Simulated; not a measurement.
Reaction (substitution at a C–Zn bond): `[CH3][Zn][Br]` + `N=C=CO` → `COC=C=N` + `[ZnH][Br]`

Program: an electronic-structure code. Geometries: PBE0-D4/def2-TZVP. ΔE: electronic, gas phase. CCSD(T)/CBS is the MP2 limit (def2-TZVPP, def2-QZVPP) plus CCSD(T) − MP2 in def2-TZVPP, frozen cores. DFT in def2-TZVPP. For Br outer-core shells are correlated without core-valence functions, which leaves a few kJ/mol of doubt a bond. Scalar relativity is left out up to krypton. Each species was taken in one conformer, which may not be the lowest.

```json
{"level": "LC-ωPBE", "ΔE (kJ/mol)": "72.2"}
{"level": "CCSD/def2-SVP", "ΔE (kJ/mol)": "58.6"}
{"level": "CCSD/def2-TZVPP", "ΔE (kJ/mol)": "69.4"}
{"level": "HF/def2-QZVPP", "ΔE (kJ/mol)": "50.7"}
```

Task: What does CCSD(T)/CBS give? (Estimate.)

Result: the program gave: +77.8 kJ/mol. The listed levels differ from it by -5.6, -19.2, -8.4, -27.1 kJ/mol.

Largest T1 diagnostic among the species: 0.014.

In def2-TZVPP, CCSD(T) changes the Hartree–Fock value by +21.1 kJ/mol (the triples alone add +2.1 kJ/mol) and MP2 by +30.1 kJ/mol. At CCSD(T), def2-SVP lies −19.0 kJ/mol from the extrapolated value and def2-TZVPP −6.3 kJ/mol.

Wall times of runs on species here (3 to 10 atoms): PBE0-D4/def2-TZVPP single point (4 runs), 1.2 to 2.7 s each; PBE0-D4/def2-TZVP vibrational analysis (3 runs), 59 to 94 s each. They ran on 2 to 4 threads of various AMD EPYC and Arm Neoverse processors (where recorded). Some hosts were shared, and the program was a development build.
